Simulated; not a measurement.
Reactions of `N[SiH2]N[SiH](N)F`.

Calculated with an electronic-structure code (gas phase, PBE0-D4/def2-TZVP geometries, no zero-point term in ΔE). CCSD(T)/CBS is the MP2 limit (def2-TZVPP, def2-QZVPP) plus CCSD(T) − MP2 in def2-TZVPP, frozen cores. This one scheme is used for every species, atoms too. DFT in def2-TZVPP. Open shells (•) are unrestricted, without spin–orbit coupling. Spin–orbit coupling would lower the free atoms: a little for F, Si. Bonds to Ge are less sure, by a few kJ/mol each and by 10 to 20 or more in all where they break to atoms, as the def2 sets lack core-valence functions. Scalar relativity is left out up to krypton. One conformer a species, not always the lowest.

| reaction | HF/CBS(def2) (kJ/mol) | PBE-D4 (kJ/mol) | B2PLYP (kJ/mol) | r2SCAN-D4 (kJ/mol) |
| --- | --- | --- | --- | --- |
| `N[SiH2]N[SiH](N)F` + `N[Si@H](F)N[Si@@H](N)Cl` → `N[Si@H](F)N[Si@H](N)F` + `N[SiH2]N[SiH](N)Cl` | 0 | -8 | -5 | -6 |
| `N[SiH2]N[SiH](N)F` + `O[SiH2][SiH3]` → `N[SiH2]O[SiH2][SiH3]` + `N[SiH](N)F` | -73 | -52 | -61 | -59 |
| `N[SiH2]N[SiH](N)F` + `O[SiH]1[NH][AlH]1` → `N[Si@H](O)N[Si@@H](N)F` + `[NH]1[AlH][SiH2]1` | -18 | -20 | -20 | -22 |
| `N[SiH2]N[SiH](N)F` + `[NH2][GeH2][NH][GeH2][NH2]` → `[NH2][GeH2][NH][SiH](N)F` + `N[SiH2][NH][GeH2][NH2]` | -8 | -4 | -6 | -5 |
| `N[SiH2]N[SiH](N)F` + `B[SiH2]CN` → `B[SiH2][SiH](N)F` + `NCN[SiH2]N` | 134 | 96 | 121 | 115 |
| `N[SiH2]N[SiH](N)F` → `[NH][SiH](N)F`• + `N[SiH2]`• | 381 | 476 | 486 | 473 |
| `N[SiH2]N[SiH](N)F` + `Cl[SiH2][O][GeH2][Cl]` → `N[SiH2]N[SiH](N)Cl` + `F[SiH2][O][GeH2][Cl]` | 0 | 2 | 1 | 2 |
| `N[SiH2]N[SiH](N)F` → `N[SiH](N)F` + `N[SiH]` | 220 | 217 | 218 | 239 |
| `N[SiH2]N[SiH](N)F` → F• + 8 H• + 3 N• + 2 Si• | 3559 | 5084 | 4989 | 5011 |
| `N[SiH2]N[SiH](N)F` + CH₃OH → `CO[SiH2]N` + `N[SiH](N)F` | -51 | -32 | -43 | -38 |

(1) Give the CCSD(T)/CBS values in the same order. (Estimate.)

Largest T1 diagnostic: 0.015, for `N[SiH2]`•.

Answers

(1) The calculation gave: -5, -59, -20, -6, 124, 513, 2, 229, 5059, -37 kJ/mol.

Wall-clock times of runs on species here (5 to 15 atoms): PBE-D4/def2-TZVPP single point (23 runs), 1 to 12 s each on 2 to 4 threads, plus one NVIDIA H100 GPU for 9 of the runs; r2SCAN-D4/def2-TZVPP single point (23 runs), 1.6 to 14 s each on 2 to 4 threads, plus one NVIDIA H100 GPU for 9 of the runs; CCSD(T)/def2-QZVPP single point (4 runs), 20 to 87 s each on 2 threads, plus one NVIDIA H100 GPU for 2 of the runs; PBE0-D4/def2-TZVP vibrational analysis (11 runs), 22 s to 4.3 min each on 2 to 4 threads. They ran on various AMD EPYC, Arm Neoverse and Intel Xeon processors (where recorded). Some hosts and some GPUs were shared, and the program was a development build.
